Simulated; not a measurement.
Start from `NC(N)(N)S` and change one atom or group to get `NC(N)([SiH3])S`.

PBE0-D4/def2-TZVP geometries, multiplicity 1. Each molecule was computed in one conformer, which needn't be the lowest.

```tsv
property	`NC(N)(N)S`
HOMO–LUMO gap (PBE0/def2-TZVPP) / eV	7.11
HOMO energy (PBE/def2-TZVPP) / eV	-5.33
HOMO–LUMO gap (PBE/def2-TZVPP) / eV	4.86
LUMO energy (PBE/def2-TZVPP) / eV	-0.47
HOMO–LUMO gap (B3LYP/def2-TZVPP) / eV	6.58
HOMO energy (B3LYP/def2-TZVPP) / eV	-6.41
```

Task: Give the same properties after the change, and the shifts. (Estimate.)

Result: the program gave:
```json
{"property": "HOMO–LUMO gap (PBE0/def2-TZVPP) / eV", "`NC(N)([SiH3])S`": "6.58", "shift": "-0.53"}
{"property": "HOMO energy (PBE/def2-TZVPP) / eV", "`NC(N)([SiH3])S`": "-5.50", "shift": "-0.17"}
{"property": "HOMO–LUMO gap (PBE/def2-TZVPP) / eV", "`NC(N)([SiH3])S`": "4.42", "shift": "-0.44"}
{"property": "LUMO energy (PBE/def2-TZVPP) / eV", "`NC(N)([SiH3])S`": "-1.09", "shift": "-0.62"}
{"property": "HOMO–LUMO gap (B3LYP/def2-TZVPP) / eV", "`NC(N)([SiH3])S`": "6.09", "shift": "-0.49"}
{"property": "HOMO energy (B3LYP/def2-TZVPP) / eV", "`NC(N)([SiH3])S`": "-6.55", "shift": "-0.14"}
```

With PBE0 the HOMO falls by 0.14 eV and the LUMO falls by 0.67 eV, so the gap narrows by about 0.53 eV. PBE moves the HOMO by -0.17 eV and ωB97M-V by -0.12 eV.

Positive LUMOs are unbound, so they and the gaps depend on the basis.

B3LYP here is the variant with VWN-RPA as its local correlation; programs differ in this.

Wall-clock times of runs on species here (12 to 13 atoms): PBE0-D4/def2-TZVPP single point (2 runs), 4.3 to 5.5 s each; B97M-V/def2-TZVPP single point, 15 s; wB97M-V/def2-TZVPP single point (2 runs), 16 to 20 s each; PBE0-D4/def2-TZVP relaxation (2 runs), 43 to 47 s each; PBE0-D4/def2-TZVP vibrational analysis, 4.5 min. They ran on 4 threads of Arm Neoverse N1 or Arm Neoverse V1. The hosts were shared, and the program was a development build.
